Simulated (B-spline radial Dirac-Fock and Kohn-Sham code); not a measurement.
**Scattering functions of Te⁵⁺**

System: Te⁵⁺, configuration [Kr] 4d10 5s1.

Input file task.json (cfg lists n, l and occupation; rrms is the nuclear radius in fm):

```json
{"items": [{
  "Z": 52,
  "q": 5,
  "cfg": [[1, 0, 2], [2, 0, 2], [2, 1, 6], [3, 0, 2], [3, 1, 6], [3, 2, 10], [4, 0, 2], [4, 1, 6], [4, 2, 10], [5, 0, 1]],
  "A": 130,
  "rrms": 4.7423,
  "do": ["scatter"],
  "s": [0.0, 0.05, 0.06, 0.07, 0.08, 0.1, 0.13, 0.15, 0.19, 0.23, 0.28, 0.34, 0.42, 0.52, 0.63, 0.77, 0.94, 1.16, 1.41, 1.73, 2.12, 2.59, 3.17],
  "pz": [0, 0.1, 0.14, 0.21, 0.29, 0.42, 0.61, 0.87, 1.2, 1.8, 2.6, 3.7, 5.3, 7.5, 11.0, 16.0, 22.0, 32.0, 46.0, 66.0, 94.0],
  "hv_scatter": [1000, 5000, 8047.8, 10000, 17479.3, 50000, 500000, 1000000]
}]}
```

Run with: `python xray_run.py task.json out`

The computed values come from a radial B-spline solver: relativistic Hartree-Fock (Dirac-Fock) wave functions, averaged over the configuration. f₀ is the Fourier transform of the spherical electron density, S the Waller-Hartree incoherent function, and s = sin θ/λ.

```
s (Å⁻¹)      f₀       S
      0  47.000   0.000
   0.05  46.594   0.445
   0.06  46.418   0.633
   0.07  46.212   0.848
   0.08  45.978   1.089
    0.1  45.427   1.633
   0.13  44.419   2.567
   0.15  43.642   3.237
   0.19  41.895   4.624
   0.23  39.971   6.011
   0.28  37.452   7.704
   0.34  34.441   9.660
   0.42  30.701  12.123
   0.52  26.727  14.961
   0.63  23.342  17.838
   0.77  20.285  21.144
   0.94  17.744  24.468
   1.16  15.212  27.674
   1.41  12.615  30.376
   1.73   9.738  33.094
   2.12   7.317  35.690
   2.59   5.767  38.053
   3.17   4.803  40.175
```

f₀ starts at the number of electrons, 47, and has fallen to half at s ≈ 0.62 Å⁻¹. The sum of ⟨r²⟩ over the electrons is 22.30 bohr².
